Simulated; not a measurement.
Values are calculated unless marked as measured or tabulated.
All-electron atom: Ra27+ in [Kr] 4d10 4f13 5s1 5f1 (not the ground configuration). Level of theory: non-relativistic Kohn-Sham, PBE, spin-polarised, spherical densities, point nucleus; open shells are filled with parallel spins first (spin-orbit coupling, left out, can overturn this in heavy ions); relativity is left out, which matters for an element this heavy (a radial shooting solver on a logarithmic mesh with Libxc functionals).

Normalised radial functions P(r) = r R(r), r in bohr:

r	4d down	4f down	5s up
0.0006522	0.0000	0.0000	0.0478
0.0007413	0.0000	0.0000	0.0539
0.0008493	0.0000	0.0000	0.0611
0.000973	0.0000	0.0000	0.0692
0.001115	0.0000	0.0000	0.0783
0.001267	0.0000	0.0000	0.0878
0.001452	0.0001	0.0000	0.0989
0.001663	0.0001	0.0000	0.1111
0.001905	0.0001	0.0000	0.1245
0.002165	0.0002	0.0000	0.1381
0.002481	0.0003	0.0000	0.1536
0.002842	0.0004	0.0000	0.1701
0.00323	0.0006	0.0000	0.1863
0.003701	0.0009	0.0000	0.2039
0.00424	0.0014	0.0000	0.2215
0.004858	0.0021	0.0000	0.2384
0.005521	0.0030	0.0000	0.2531
0.006326	0.0044	0.0000	0.2663
0.007247	0.0064	0.0001	0.2758
0.008303	0.0093	0.0001	0.2800
0.009437	0.0132	0.0002	0.2776
0.01081	0.0191	0.0003	0.2662
0.01239	0.0275	0.0006	0.2439
0.01419	0.0392	0.0009	0.2087
0.01613	0.0544	0.0015	0.1622
0.01848	0.0765	0.0024	0.0981
0.02117	0.1065	0.0040	0.0190
0.02406	0.1439	0.0062	-0.0671
0.02757	0.1957	0.0100	-0.1664
0.03158	0.2624	0.0159	-0.2666
0.03618	0.3461	0.0249	-0.3569
0.04113	0.4412	0.0378	-0.4209
0.04712	0.5590	0.0579	-0.4521
0.05398	0.6903	0.0875	-0.4312
0.06185	0.8270	0.1299	-0.3475
0.07029	0.9487	0.1853	-0.2091
0.08053	1.0525	0.2649	-0.0082
0.09226	1.1062	0.3702	0.2228
0.1049	1.0867	0.4958	0.4307
0.1201	0.9672	0.6585	0.5916
0.1376	0.7287	0.8486	0.6388
0.1577	0.3695	1.0579	0.5347
0.1792	-0.0604	1.2597	0.2943
0.2053	-0.5717	1.4602	-0.0739
0.2352	-1.0745	1.6231	-0.4737
0.2695	-1.4943	1.7245	-0.7893
0.3063	-1.7537	1.7462	-0.9082
0.3509	-1.8468	1.6816	-0.7779
0.4021	-1.7502	1.5302	-0.3861
0.4606	-1.5009	1.3089	0.1822
0.5236	-1.1844	1.0613	0.7471
0.5998	-0.8304	0.7880	1.2253
0.6872	-0.5188	0.5359	1.4597
0.781	-0.2966	0.3401	1.4240
0.8948	-0.1424	0.1874	1.1685
1.025	-0.0580	0.0900	0.8084
1.175	-0.0196	0.0369	0.4691
1.335	-0.0058	0.0135	0.2367
1.529	-0.0013	0.0038	0.0935
1.752	-0.0002	0.0008	0.0293
2.007	0.0000	0.0001	0.0070
2.282	0.0000	0.0000	0.0014
2.614	0.0000	0.0000	0.0002

4d down: eigenvalue -1296.1 eV, 1 radial node at r = 0.176 bohr, <r> = 0.378 bohr, 90 % of the charge inside 0.555 bohr. 4f down: eigenvalue -996.42 eV, 0 radial nodes, <r> = 0.363 bohr, 90 % of the charge inside 0.555 bohr. 5s up: eigenvalue -800.09 eV, 4 radial nodes at r = 0.0218, 0.0809, 0.200, 0.442 bohr, <r> = 0.724 bohr, 90 % of the charge inside 1.01 bohr.

Timing: the run behind this needed 0.19 s of wall time on one thread of Arm Neoverse V2. The host was shared with other jobs.
